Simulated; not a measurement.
**What each rung costs, and what it gives**

Saddle point of C3H12SeSi, singlet (C₃H₁₀Si (C[SiH](C)C) + H₂Se → C₃H₁₀SeSi ([CH3][Si]([CH3])([CH3])[SeH]) + H₂; bonds formed: Si1–Se7, H2–H6; bonds broken: Si1–H2, H6–Se7), PBE0-D4/def2-TZVP structure:

```xyz
17
angstrom
Si 0.0514 -0.0264 0.0679
H -0.6110 -1.3809 1.0218
C 0.5501 1.3999 1.1516
C 1.5241 -1.2079 0.0434
C -0.4117 0.1742 -1.7242
H -1.3035 -0.8325 1.0408
Se -2.5576 0.6766 0.7439
H 0.2532 1.2073 2.1863
H 1.6354 1.5306 1.1317
H 0.0566 2.3184 0.8315
H 1.8675 -1.4639 1.0490
H 1.2990 -2.1371 -0.4880
H 2.3564 -0.7225 -0.4804
H 0.4906 0.1411 -2.3428
H -0.9547 1.1045 -1.8860
H -1.0592 -0.6487 -2.0377
H -3.1866 -0.1325 -0.3087
```

Barriers are electronic and count from the start structure reached by relaxing down the imaginary mode.

Program: an electronic-structure code. Basis: as named in each row. Cores are frozen in the correlated methods. Filled d shells of the heavier atoms are correlated. The def2 sets are not built for correlating such inner shells, so the correlated values are less sure here. B3LYP uses VWN-RPA correlation. Extrapolation: Hartree–Fock as exp(−7.88 √X), correlation as X^−2.97.

Times are rough, for one single point on 5 threads of a shared host (AMD EPYC 7R13), with one NVIDIA H100 (or a share of it) where marked.

The estimate by CCSD(T) at an estimated basis limit (MP2 extrapolated from triple and quadruple zeta, plus CCSD(T) − MP2 in triple zeta) is 186.5 kJ/mol.

| method | basis | time (s) | barrier (kJ/mol) | method less estimate |
| --- | --- | --- | --- | --- |
| HF | STO-3G | under 1 | 450.8 | 264.3 |
| PBE-D4 | STO-3G | under 1 | 298.8 | 112.2 |
| SPW92 | def2-SVP | 1 | 136.7 | -49.8 |
| PBE-D4 | def2-SVP | 2 | 160.8 | -25.7 |
| B3LYP-D4 | 6-31G | 2 | 211.0 | 24.5 |
| PBE0-D4 | def2-SVP | 2 | 178.8 | -7.7 |
| wB97M-V | def2-SVP | 6 | 196.7 | 10.2 |
| PBE-D4 | def2-TZVPP | 13 (H100) | 151.8 | -34.7 |
| BLYP-D4 | def2-TZVPP | 14 (H100) | 170.2 | -16.4 |
| B3LYP-D4 | def2-TZVPP | 15 (H100) | 183.5 | -3.0 |
| r2SCAN0-D4 | def2-TZVPP | 15 (H100) | 175.2 | -11.3 |
| B97M-V | def2-TZVPP | 16 (H100) | 185.0 | -1.5 |
| wB97M-V | def2-TZVPP | 16 (H100) | 186.9 | 0.4 |
| BHLYP-D4 | def2-TZVPP | 17 (H100) | 202.7 | 16.1 |
| wB97X-V | def2-TZVPP | 17 (H100) | 196.5 | 9.9 |
| B2PLYP | def2-TZVPP | 17 (H100) | 194.5 | 8.0 |
| RPA on PBE | def2-TZVPP | 17 (H100) | 202.2 | 15.7 |
| r2SCAN-D4 | def2-TZVPP | 18 (H100) | 164.2 | -22.3 |
| CCSD(T) | def2-TZVPP | 18 (H100) | 196.9 | 10.4 |
| SPW92 | def2-TZVPP | 19 (H100) | 128.7 | -57.8 |
| PBE-QIDH | def2-TZVPP | 19 (H100) | 183.1 | -3.4 |
| PBE0-D4 | def2-TZVPP | 20 (H100) | 168.5 | -18.0 |
| CAM-B3LYP-D4 | def2-TZVPP | 20 (H100) | 198.1 | 11.6 |
| MP2 | def2-QZVPP | 21 (H100) | 179.2 | -7.3 |
| CCSD(T) | def2-SVP | 30 | 226.4 | 39.9 |

All methods are single points on the PBE0-D4 structures.

The T1 diagnostic stays at or below 0.011.

Labels in which every atom is bracketed show which atoms are joined, not bond orders.
